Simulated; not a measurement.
CH4BCl3, closed shell: at the start structure of a reaction step.

in.yaml

```yaml
crystal:
  periodic: [false, false, false]
  atoms:
    - {symbol: B, position_ang: [-0.786567, -0.466459, 0.131310]}
    - {symbol: C, position_ang: [-0.684978, 1.038518, -0.215415]}
    - {symbol: Cl, position_ang: [-0.391074, -1.691990, -1.075097]}
    - {symbol: Cl, position_ang: [-1.241624, -1.030554, 1.718248]}
    - {symbol: H, position_ang: [2.087519, -1.415895, -0.175150]}
    - {symbol: Cl, position_ang: [2.871474, -0.672195, 0.516302]}
    - {symbol: H, position_ang: [-0.957116, 1.243397, -1.252411]}
    - {symbol: H, position_ang: [0.369112, 1.326422, -0.105304]}
    - {symbol: H, position_ang: [-1.266647, 1.668756, 0.457516]}
basis:
  gaussian: {orbitals: def2-TZVPP}
hamiltonian: {xc: {name: r2SCAN0}, dispersion: d4}
```

Launched with

```bash
dft run in.yaml --threads 4 --pin off --events-out ev --progress --plain --max-ram 9574MiB
```

The run's output:

```
Functional definition: r2SCAN0
  name "r2SCAN0"
  cite "Bursch, Neugebauer, Ehlert & Grimme, J. Chem. Phys. 156, 134105 (2022) doi:10.1063/5.0086040"
  cite "Furness, Kaplan, Ning, Perdew & Sun, J. Phys. Chem. Lett. 11, 8208 (2020) doi:10.1021/acs.jpclett.0c02405"
  cite "Furness, Kaplan, Ning, Perdew & Sun, J. Phys. Chem. Lett. 11, 9248 (2020) doi:10.1021/acs.jpclett.0c03077"
  parent r2scan
  parameter a = 0.25
  parameter k0 = 0.174
  parameter k1 = 0.065
  parameter a1 = 4.9479
  exchange = (1 - a)*r2scan_x(k0 = k0, k1 = k1, a1 = a1) + a*exact_x
  correlation = r2scan_c
1560 factors; their error is unknown
mean field evaluation 1: about -39342.2119 eV, gradient 4.7e1 eV
mean field evaluation 2: about -39341.8083 eV, gradient 4.6e1 eV
mean field evaluation 4: about -39347.0476 eV, gradient 2.3e0 eV
mean field evaluation 8: about -39347.1514 eV, gradient 3.9e-2 eV
mean field -39347.15136640 eV, -1445.9811422581 hartree, gradient 7.0e-5 eV, S^2 0.000000; 0 other end points of the search recorded, 0 dependent functions left out
reference -39347.15137527 eV, -1445.9811425840 hartree; 33, 33 occupied and 211, 211 virtual orbitals, 1560 factors
Total energy: -39347.22087581 eV, -1445.9836966819 hartree
```

The run took 2.8 s on 4 CPU threads of an Intel Xeon Platinum 8488C (shared host), with 0.6 GiB of host memory at its peak.
